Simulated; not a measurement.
Name a neutral molecule of B, C, F, Si and H with HOMO energy (PBE0/def2-TZVPP) between -8.60 and -8.30 eV and HOMO energy (PBE/def2-TZVPP) between -7.15 and -6.85 eV (PBE0-D4/def2-TZVP geometry).

`BC(F)C[SiH3]` (-8.39 eV, -6.99 eV); `B[SiH2]CF` (-8.31 eV, -6.90 eV); `BC(F)[SiH3]` (-8.42 eV, -7.01 eV); `FC1=CB1[SiH3]` (-8.37 eV, -6.97 eV); `CC([SiH3])BF` (-8.40 eV, -7.05 eV). Other molecules can fit too; these were computed, each in one conformer that needn't be the lowest.

Wall times of runs on species here: PBE0-D4/def2-TZVP vibrational analysis (5 runs), 1.9 to 5.4 min each. They ran on 2 to 4 threads of various Arm Neoverse and Intel Xeon processors (where recorded). Some shared hosts; development build.
